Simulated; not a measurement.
A set of 12 reactions (ligand exchange), with CCSD(T)/CBS values in kJ/mol:

| reaction | ΔE |
| --- | --- |
| `C=CC[SiH](F)F` + `[NH2][GeH3]` → `F[SiH](F)[NH][GeH3]` + `C=CC` | -84.0 |
| `C[O][Al]([F])[O][SiH3]` + HBr → `C[O][Al]([F])[Br]` + `O[SiH3]` | -3.7 |
| `C[Se][GeH3]` + PH₃ → `C[Se]P` + GeH₄ | 35.3 |
| `C#C[SiH](C)Cl` + `[NH2][AlH2]` → `C[SiH](Cl)[NH][AlH2]` + `C#C` | -32.3 |
| `Cl[SiH](Cl)C[CH2][GeH3]` + `O=CO` → `O=C[O][GeH3]` + `CC[SiH](Cl)Cl` | -52.6 |
| `BN[SiH]1CN1` + `CN[SiH2]N` → `BN(C)[SiH2]N` + `N[SiH]1CN1` | -6.0 |
| `C[Se][In]([F])[F]` + CH₃SH → `C[S][In]([F])[F]` + `C[SeH]` | 27.3 |
| `C[Si](F)(F)C=O` + HCl → `C[Si](F)(F)Cl` + `C=O` | -126.7 |
| `N[SiH2]S[SiH](N)Cl` + CH₃NH₂ → `CN[SiH2]N` + `N[SiH](S)Cl` | 15.0 |
| `[SiH3]C[Se][SiH3]` + `CC(N)O` → `CC(O)N[SiH3]` + `C[Se][SiH3]` | -47.0 |
| `[CH3][GaH][F]` + H₂S → `[CH3][GaH][SH]` + H–F | -5.4 |
| `CCB(F)F` + CH₃NH₂ → `CNB(F)F` + `CC` | -112.8 |

Computed with an electronic-structure code on PBE0-D4/def2-TZVP structures; ΔE is electronic, products minus reactants. CCSD(T)/CBS is the MP2 limit (def2-TZVPP, def2-QZVPP) plus CCSD(T) − MP2 in def2-TZVPP, frozen cores. This one scheme is used for every species. DFT in def2-TZVPP. B3LYP here is the variant with VWN-RPA as its local correlation; programs differ in this. def2 core potentials past Kr. For Br, Ga, Ge, In, Se outer-core shells are correlated without core-valence functions, which leaves a few kJ/mol of doubt a bond. Scalar relativity is left out up to krypton. Each species was taken in one conformer, which may not be the lowest.

(1) Give the mean, mean absolute and largest difference (level minus CCSD(T)/CBS, kJ/mol) for: PBE-D4, r2SCAN-D4, PBE0-D4, ωB97M-V, r2SCAN, B3LYP, MP2/def2-TZVPP, CCSD/def2-TZVPP, CCSD(T)/def2-TZVPP, HF/def2-QZVPP, SCS-MP2/def2-QZVPP, HF/CBS(def2), MP2/CBS(def2), CCSD/CBS(def2). (Best estimate.)

The largest T1 diagnostic in the set is 0.016, for `O=CO` (customary mark 0.02).

CCSD(T)/CBS is a level of theory with its own doubt, and the functionals carry their triple-zeta basis error, so these figures describe this set and don't rank the functionals.

Results:

(1) The calculation gave: 
```json
{"level": "PBE-D4", "mean": "2.7", "mean absolute": "5.1", "largest": "11.3"}
{"level": "r2SCAN-D4", "mean": "0.0", "mean absolute": "3.4", "largest": "8.2"}
{"level": "PBE0-D4", "mean": "1.1", "mean absolute": "3.0", "largest": "7.9"}
{"level": "ωB97M-V", "mean": "0.2", "mean absolute": "1.9", "largest": "9.8"}
{"level": "r2SCAN", "mean": "-0.3", "mean absolute": "3.5", "largest": "9.2"}
{"level": "B3LYP", "mean": "-0.3", "mean absolute": "6.3", "largest": "17.1"}
{"level": "MP2/def2-TZVPP", "mean": "-0.5", "mean absolute": "2.1", "largest": "-4.9"}
{"level": "CCSD/def2-TZVPP", "mean": "0.1", "mean absolute": "3.2", "largest": "7.7"}
{"level": "CCSD(T)/def2-TZVPP", "mean": "0.5", "mean absolute": "2.1", "largest": "5.1"}
{"level": "HF/def2-QZVPP", "mean": "-4.2", "mean absolute": "11.6", "largest": "-25.8"}
{"level": "SCS-MP2/def2-QZVPP", "mean": "-0.8", "mean absolute": "3.1", "largest": "7.5"}
{"level": "HF/CBS(def2)", "mean": "-4.2", "mean absolute": "11.7", "largest": "-26.1"}
{"level": "MP2/CBS(def2)", "mean": "-1.0", "mean absolute": "2.3", "largest": "-7.1"}
{"level": "CCSD/CBS(def2)", "mean": "-0.4", "mean absolute": "1.7", "largest": "-4.1"}
```

Wall times of runs on species here (2 to 14 atoms): PBE-D4/def2-TZVPP single point (46 runs), 0.2 to 11 s each on 2 to 4 threads, plus one NVIDIA H100 GPU for 3 of the runs; r2SCAN-D4/def2-TZVPP single point (46 runs), 0.45 to 16 s each on 2 to 4 threads, plus one NVIDIA H100 GPU for 3 of the runs; wB97M-V/def2-TZVPP single point (46 runs), 0.55 to 38 s each on 2 to 4 threads, plus one NVIDIA H100 GPU for 3 of the runs; CCSD(T)/def2-QZVPP single point (12 runs), 0.75 s to 8 min each on 2 to 4 threads; MP2/def2-QZVPP single point (34 runs), 3.4 to 53 s each on 2 to 4 threads, plus one NVIDIA H100 GPU for 4 of the runs; PBE0-D4/def2-TZVP vibrational analysis (36 runs), 1.2 s to 5.9 min each on 2 to 4 threads, plus one NVIDIA H100 GPU for one of the runs. They ran on various AMD EPYC, Arm Neoverse and Intel Xeon processors (where recorded). Some hosts and some GPUs were shared, and the program was a development build.
